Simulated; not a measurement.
Values are calculated unless marked as measured or tabulated.
Species: neutral tantalum. Configuration: [Xe] 4f14 5d3 6s1 6f1 (not the ground configuration). Code: a radial shooting solver on a logarithmic mesh with Libxc functionals. Model: scalar-relativistic Kohn-Sham, SCAN, spin-polarised, spherical densities, finite nucleus; open shells are filled with parallel spins first (spin-orbit coupling, left out, can overturn this in heavy ions); meta-GGA in the generalised Kohn-Sham scheme; Fermi nuclear charge, rms radius 5.3507 fm.

Unscreened Slater integrals over Kohn-Sham orbitals (cm^-1). They are taken over the spin-up orbitals.

F0(6f,6f): 6547.2
F2(6f,6f): 3408.0
F4(6f,6f): 2395.9
F6(6f,6f): 1858.9
F0(6f,5d): 9379.2
F2(6f,5d): 313.92
F4(6f,5d): 63.003
G1(6f,5d): 52.156
G3(6f,5d): 29.727
G5(6f,5d): 20.305
F0(6f,6s): 9373.6
G3(6f,6s): 77.705
F0(6f,4f): 9383.8
F2(6f,4f): 34.404
F4(6f,4f): 2.3473
F6(6f,4f): 1.0022
G0(6f,4f): 1.7279
G2(6f,4f): 1.4965
G4(6f,4f): 1.0313
G6(6f,4f): 0.76399
F0(5d,5d): 94979
F2(5d,5d): 48043
F4(5d,5d): 31180
F0(5d,6s): 75739
G2(5d,6s): 24636
F0(5d,4f): 125020
F2(5d,4f): 26448
F4(5d,4f): 12128
G1(5d,4f): 10722
G3(5d,4f): 8874.9
G5(5d,4f): 6798.9
F0(6s,6s): 66946
F0(6s,4f): 87827
G3(6s,4f): 2921.7
F0(4f,4f): 317360
F2(4f,4f): 151700
F4(4f,4f): 95359
F6(4f,4f): 68658

Derived for the open shells (J is the average intra-shell exchange parameter used in DFT+U). 5d: Racah B = F2/49 - 5 F4/441 = 626.9 cm^-1, C = 35 F4/441 = 2475 cm^-1, C/B = 3.95, F4/F2 = 0.649, J = (F2 + F4)/14 = 5659 cm^-1. 6f: F4/F2 = 0.703, F6/F2 = 0.545, J = (286 F2 + 195 F4 + 250 F6)/6435 = 296.3 cm^-1.

Timing: the calculation behind this needed 0.31 s of wall time on one thread (processor not recorded).
